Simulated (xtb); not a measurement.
C$_{2}$H$_{3}$O$_{2}$, charge -1, singlet, at a GFN2-xTB geometry (a state made from the parent by changing its charge); GFN2-xTB in xtb.

xtb was given this input:
```
$ xtb mol.xyz --gfn 2 --chrg -1 --json

# file mol.xyz
7

C     -1.34062645    -0.25966587    -0.01125242
C      0.21626183     0.03938918    -0.00046918
O      0.95675427    -0.95319656    -0.04878472
O      0.52496979     1.23833985     0.06043305
H     -1.75985557     0.00983710     0.95822432
H     -1.52384791    -1.31573598    -0.20416257
H     -1.82390135     0.34641276    -0.77691885
```

What the program printed (banner, timings and long lists left out):

```
   ID    Z sym.   atoms
    1    6 C      1, 2
    2    8 O      3, 4
    3    1 H      5-7

           -------------------------------------------------
          |                Calculation Setup                |
           -------------------------------------------------

           -------------------------------------------------
          |                 G F N 2 - x T B                 |
           -------------------------------------------------

          ...................................................
          :                      SETUP                      :
          :.................................................:
          :  # basis functions                  19          :
          :  # atomic orbitals                  19          :
          :  # shells                           11          :
          :  # electrons                        24          :
          :  max. iterations                   250          :
          :  Hamiltonian                  GFN2-xTB          :
          :  restarted?                      false          :
          :  GBSA solvation                  false          :
          :  PC potential                    false          :
          :  electronic temp.          300.0000000     K    :
          :  accuracy                    1.0000000          :
          :  -> integral cutoff          0.2500000E+02      :
          :  -> integral neglect         0.1000000E-07      :
          :  -> SCF convergence          0.1000000E-05 Eh   :
          :  -> wf. convergence          0.1000000E-03 e    :
          :  Broyden damping             0.4000000          :
          :  net charge                         -1          :
          :  unpaired electrons                  0          :
          ...................................................

 iter      E             dE          RMSdq      gap      omega  full diag
   1    -14.2205600 -0.142206E+02  0.582E+00    5.97       0.0  T
   2    -14.2799989 -0.594389E-01  0.247E+00    5.13       1.0  T
   3    -14.2824661 -0.246724E-02  0.150E+00    5.50       1.0  T
   4    -14.2838208 -0.135468E-02  0.262E-01    5.29       1.0  T
   5    -14.2839974 -0.176630E-03  0.115E-01    5.34       1.0  T
   6    -14.2839982 -0.753123E-06  0.172E-02    5.34       2.2  T
   7    -14.2839992 -0.103868E-05  0.776E-03    5.33       4.9  T
   8    -14.2839996 -0.336355E-06  0.827E-04    5.33      45.7  T
   9    -14.2839996  0.836806E-10  0.359E-04    5.33     105.2  T

[...]
         :: total energy             -14.166157507262 Eh    ::
[...]
             Fermi-level           -0.0563948 Eh           -1.5346 eV

     #   Z          covCN         q      C6AA      α(0)
     1   6 C        3.742    -0.126    23.004     6.843
     2   6 C        2.678     0.368    20.768     7.457
     3   8 O        0.856    -0.605    26.252     6.869
     4   8 O        0.856    -0.607    26.297     6.875
     5   1 H        0.925    -0.010     3.242     2.816
     6   1 H        0.925    -0.009     3.212     2.803
     7   1 H        0.925    -0.010     3.230     2.811

 Mol. C6AA /au·bohr⁶  :        620.323587
 Mol. C8AA /au·bohr⁸  :      13158.546357
 Mol. α(0) /au        :         36.474234

Wiberg/Mayer (AO) data.
largest (>0.10) Wiberg bond orders for each atom

 ---------------------------------------------------------------------------
     #   Z sym  total        # sym  WBO       # sym  WBO       # sym  WBO
 ---------------------------------------------------------------------------
     1   6 C    3.969 --     6 H    0.993     7 H    0.988     5 H    0.985
                             2 C    0.884
     2   6 C    3.945 --     3 O    1.529     4 O    1.527     1 C    0.884
     3   8 O    1.834 --     2 C    1.529     4 O    0.230
     4   8 O    1.831 --     2 C    1.527     3 O    0.230
     5   1 H    1.000 --     1 C    0.985
     6   1 H    1.000 --     1 C    0.993
     7   1 H    1.000 --     1 C    0.988
 ---------------------------------------------------------------------------

Topologies differ in total number of bonds
Writing topology from bond orders to xtbtopo.mol

molecular dipole:
                 x           y           z       tot (Debye)
 q only:       -1.134      -0.226      -0.012
   full:       -1.476      -0.280      -0.007       3.819
molecular quadrupole (traceless):
                xx          xy          yy          xz          yz          zz
 q only:       -0.904       0.565      -3.528       0.043      -0.395       4.432
  q+dip:       -0.357       0.903      -4.983       0.031      -0.519       5.340
   full:       -0.726       0.895      -5.214       0.034      -0.560       5.940

           -------------------------------------------------
          | TOTAL ENERGY              -14.166157507262 Eh   |
          | GRADIENT NORM               0.000022612202 Eh/α |
          | HOMO-LUMO GAP               5.334907005985 eV   |
           -------------------------------------------------

normal termination of xtb
```
